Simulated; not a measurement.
`N=C[CH2][GaH][NH2]` + NH₃ → `[NH2][GaH][NH2]` + `CC=N`  (ligand exchange at a Ga–C bond)

Calculated with an electronic-structure code (gas phase, PBE0-D4/def2-TZVP geometries, no zero-point term in ΔE). CBS: MP2 limit from def2 TZ/QZ plus the TZ coupled-cluster correction, frozen cores. This one scheme is used for every species. DFT in def2-TZVPP. For Ga outer-core shells are correlated without core-valence functions, which leaves a few kJ/mol of doubt a bond. Scalar relativity is left out up to krypton. Each species was taken in one conformer, which may not be the lowest.

```
             level  ΔE (kJ/mol)  difference from CCSD(T)/CBS
            PBE-D4        -32.8                          9.0
           ωB97X-V        -45.2                         -3.4
           ωB97M-V        -42.1                         -0.3
            B2PLYP        -45.1                         -3.3
               PBE        -36.3                          5.5
            r2SCAN        -40.7                          1.1
              PBE0        -40.1                          1.7
SCS-MP2/def2-TZVPP        -44.8                         -3.0
   CCSD/def2-TZVPP        -44.5                         -2.7
    MP2/def2-QZVPP        -41.1                          0.7
       CCSD(T)/CBS        -41.8                            0
```

Largest T1 diagnostic among the species: 0.014.

The D4 term adds +5.5 kJ/mol with B3LYP and +3.3 kJ/mol with PBE0; it sums over pairs of atoms, weighted by their polarisabilities, and B3LYP, whose exchange is more repulsive, gets the larger term. In def2-TZVPP, CCSD(T) changes the Hartree–Fock value by +17.3 kJ/mol (the triples alone add +3.0 kJ/mol) and MP2 changes it by +18.3 kJ/mol. From PBE to PBE0 (25 % exact exchange), in def2-TZVPP and without D4, ΔE moves by −3.8 kJ/mol.

B3LYP here is the variant with VWN-RPA as its local correlation; programs differ in this.

CCSD(T)/CBS has its own doubt, a few kJ/mol and more with outer-core shells, so smaller differences from it don't rank the levels.

Wall-clock times of runs on species here (4 to 12 atoms): PBE-D4/def2-TZVPP single point (4 runs), 1.1 to 2.5 s each on 2 to 4 threads; wB97X-V/def2-TZVPP single point (4 runs), 1.9 to 7.5 s each on 2 to 4 threads; CCSD(T)/def2-QZVPP single point (2 runs), 10 to 11 s each on 2 threads, plus one NVIDIA H100 GPU for one of the runs; PBE0-D4/def2-TZVP vibrational analysis (3 runs), 7.5 to 69 s each on 2 threads. They ran on AMD EPYC 7R13 or Arm Neoverse V2 (where recorded). Some hosts and some GPUs were shared, so the times are rough. The program was a development build.
